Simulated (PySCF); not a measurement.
# U⁸⁶⁺: ionisation energy

U⁸⁶⁺ [He] 2s2 2p2 (3P) → U⁸⁷⁺ [He] 2s2 2p1 (2P), as a difference of total energies. Computed with PySCF 2.14 in an even-tempered Gaussian basis (18 s from 75 bohr⁻², ratio 2.2; 13 p from 97 bohr⁻², ratio 2.2; 5 d from 360 bohr⁻², ratio 2.4; 5 f from 530 bohr⁻², ratio 2.4; 4 g from 800 bohr⁻², ratio 2.4), with scalar relativity by spin-free X2C-1e. Correlated levels: nothing frozen; virtual orbitals above 40 to 60 times the deepest correlated orbital energy dropped. The calculations carry no spin-orbit coupling.

| method | ionisation energy (eV) |
| --- | --- |
| UHF | 28297.1 |
| LDA | 28285.3 |
| PBE | 28294.0 |
| PBE0 | 28295.1 |
| r2SCAN | 28302.8 |
| BHandHLYP | 28297.6 |
| B2PLYP | 28297.4 |
| MP2 (all electrons) | 28297.6 |
| SCS-MP2 (all electrons) | 28297.2 |

Spin-orbit coupling is strong in these open shells (close to jj coupling). The scalar numbers leave it out and a first-order estimate fails, so it can dominate the gap to the real levels.

For this ion Breit and QED terms and the two-electron picture change, all absent here, outweigh the differences among the correlated methods.

For comparison: 31060 ± 240 eV (theoretical estimate listed by NIST; NIST Atomic Spectra Database, ionization energies).
